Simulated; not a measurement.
Reactions of AlFH2OTe (`[OH][Al]([F])[TeH]`).

Program: an electronic-structure code. Geometries: PBE0-D4/def2-TZVP. ΔE: electronic, gas phase. CCSD(T)/CBS is the MP2 limit (def2-TZVPP, def2-QZVPP) plus CCSD(T) − MP2 in def2-TZVPP, frozen cores. This one scheme is used for every species, atoms too. Double bonds are as drawn, so ΔE can hold a change between cis and trans. Open shells (•) are unrestricted, without spin–orbit coupling. Spin–orbit coupling would lower the free atoms: a little for Al, F, O; strongly for Te. Elements past krypton have def2 core potentials. For Br, Ge, Se, Te outer-core shells are correlated without core-valence functions, so the limit isn't a true one: a few kJ/mol of doubt a bond, and 10 to 20 or more in all where bonds break to atoms. Scalar relativity is left out up to krypton. Each species was taken in one conformer, which may not be the lowest. Close contacts that the SMILES don't draw, and that count in the energies: Se···Al 2.74 Å in `[OH][Al]([F])[CH2][SeH]`.

| reaction | CCSD(T)/CBS(def2) (kcal/mol) |
| --- | --- |
| `[OH][Al]([F])[TeH]` + `C#[C][ZnH]` → `[OH][Al]([F])[ZnH]` + `C#C[TeH]` | 36.1 |
| `[OH][Al]([F])[TeH]` → Al• + F• + 2 H• + O• + Te• | 500.9 |
| `[OH][Al]([F])[TeH]` + `C#CC[SeH]` → `[OH][Al]([F])[CH2][SeH]` + `C#C[TeH]` | ? |
| `[OH][Al]([F])[TeH]` + HBr → `[OH][Al]([F])[Br]` + H₂Te | -9.9 |
| `[OH][Al]([F])[TeH]` + `BO` → `B[O][Al]([OH])[F]` + H₂Te | -2.9 |
| `[OH][Al]([F])[TeH]` + `[SH][GeH3]` → `[GeH3][TeH]` + `[OH][Al]([F])[SH]` | ? |
| `[OH][Al]([F])[TeH]` + `[SiH3]O/C=C\S` → `[OH][Al]([F])[SH]` + `[SiH3]O/C=C\[TeH]` | -1.4 |
| `[OH][Al]([F])[TeH]` + `FCC[SiH3]` → `FC[TeH]` + `[OH][Al]([F])[CH2][SiH3]` | 23.7 |
| `[OH][Al]([F])[TeH]` + NH₃ → `[NH2][Al]([F])[TeH]` + H₂O | 10.1 |
| `[OH][Al]([F])[TeH]` + SiH₄ → `[OH][Al]([F])[SiH3]` + H₂Te | ? |

Problem. Fill in the missing values. (An estimate is asked.)

Solution. The program gave: `[OH][Al]([F])[TeH]` + `C#CC[SeH]` → `[OH][Al]([F])[CH2][SeH]` + `C#C[TeH]`: +23.3 kcal/mol; `[OH][Al]([F])[TeH]` + `[SH][GeH3]` → `[GeH3][TeH]` + `[OH][Al]([F])[SH]`: -4.1 kcal/mol; `[OH][Al]([F])[TeH]` + SiH₄ → `[OH][Al]([F])[SiH3]` + H₂Te: +25.0 kcal/mol.

Largest T1 diagnostic: 0.018, for Al•.

Wall-clock times of runs on species here (2 to 11 atoms): PBE0-D4/def2-TZVPP single point (24 runs), 0.2 to 4.1 s each; MP2/def2-QZVPP single point (15 runs), 7.5 to 35 s each; PBE0-D4/def2-TZVP relaxation (24 runs), 0.8 s to 2.9 min each; PBE0-D4/def2-TZVP vibrational analysis (20 runs), 0.8 s to 3.3 min each. They ran on 2 to 4 threads of various AMD EPYC, Arm Neoverse and Intel Xeon processors (where recorded). Some hosts were shared with other jobs. The program was a development build.
